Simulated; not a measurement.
Correlation energies from several functionals, in hartree. Species: Cs [Xe] 6s1; No+ [Rn] 5f14 7s1. Calculated with a radial shooting solver on a logarithmic mesh with Libxc functionals: non-relativistic Kohn-Sham, PBE, spin-polarised, spherical densities, point nucleus. Every spin shell is full or empty, so the densities are truly spherical. Functionals are evaluated on that one density, not self-consistently.

functional       Cs      No+
PW92        -5.2580  -10.936
PZ          -5.2586  -10.949
Wigner      -2.9019  -5.4703
Chachiyo    -5.1906  -10.826
PBE         -2.9559  -6.5924
PBEsol      -3.3409  -7.3349
LYP         -2.7802  -5.6243
PW91        -3.1912  -7.0492
OP (B88)    -2.6994  -5.5457
r2SCAN      -2.9715  -6.6668
B95         -3.6134  -8.2478
Tao-Mo      -2.8573  -6.4748

Timing: of two timed runs behind this, the shorter took 0.21 s of wall time and the longer 0.34 s, on one thread (processor not recorded).
